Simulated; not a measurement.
Consider the ligand exchange at the Si–C bond: `FC1([SiH3])BO1` + `CS[Si]O` → `CS[Si]O[SiH3]` + `FC1BO1`.

Program: an electronic-structure code. Geometries: PBE0-D4/def2-TZVP. ΔE: electronic, gas phase. CCSD(T)/CBS adds triple-zeta CCSD(T) − MP2 to the extrapolated MP2 energy (def2 sets, frozen cores). This one scheme is used for every species. Functionals use def2-TZVPP. One conformer a species, not always the lowest.

| level | ΔE (kJ/mol) |
| --- | --- |
| PBE-D4 | -90.6 |
| B2PLYP | -108.8 |
| PBE | -88.9 |
| CCSD(T)/def2-TZVPP | -108.2 |
| HF/def2-QZVPP | -129.5 |
| MP2/def2-QZVPP | -109.3 |
| SCS-MP2/def2-QZVPP | -112.4 |
| CCSD/CBS(def2) | -108.6 |

Q: What does CCSD(T)/CBS give? (Best estimate.)

A: the program gave: -105.4 kJ/mol. The listed levels differ from it by 14.8, -3.4, 16.5, -2.8, -24.1, -3.9, -7.0, -3.2 kJ/mol.

Largest T1 diagnostic among the species: 0.016.

From PBE to PBE0 (25 % exact exchange), in def2-TZVPP and without D4, ΔE moves by −8.2 kJ/mol. In def2-TZVPP, CCSD(T) changes the Hartree–Fock value by +19.7 kJ/mol (the triples alone add +3.2 kJ/mol) and MP2 changes it by +17.6 kJ/mol.

CCSD(T)/CBS has its own doubt, a few kJ/mol and more with outer-core shells, so smaller differences from it don't rank the levels.

Wall-clock times of runs on species here (6 to 11 atoms): PBE-D4/def2-TZVPP single point (4 runs), 1.6 to 3.3 s each; PBE0-D4/def2-TZVP vibrational analysis (3 runs), 50 s to 2.8 min each. They ran on 2 to 4 threads of various AMD EPYC, Arm Neoverse and Intel Xeon processors. The hosts were shared, so the times are rough. The program was a development build.
